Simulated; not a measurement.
System: YH, charge 0, multiplicity 1. SMILES: [YH]

Atoms: Y1, H2. Bonds: Y1-H2.

Optimised bond lengths (Å) and angles (degrees) at several levels: HF/def2-TZVP with the program; SVWN5/def2-TZVP with the program; PBE/def2-TZVP with the program; r2SCAN/def2-TZVP with the program; PBE0/def2-TZVP with the program; wB97X-V/def2-TZVP with the program; MP2/def2-TZVP with the program (Y 4s and 4p frozen, only the four valence electrons correlated).

```tsv
coordinate	HF/def2-TZVP	SVWN5/def2-TZVP	PBE/def2-TZVP	r2SCAN/def2-TZVP	PBE0/def2-TZVP	wB97X-V/def2-TZVP	MP2/def2-TZVP
Y1-H2	1.957	1.911	1.916	1.914	1.912	1.925	1.943
```
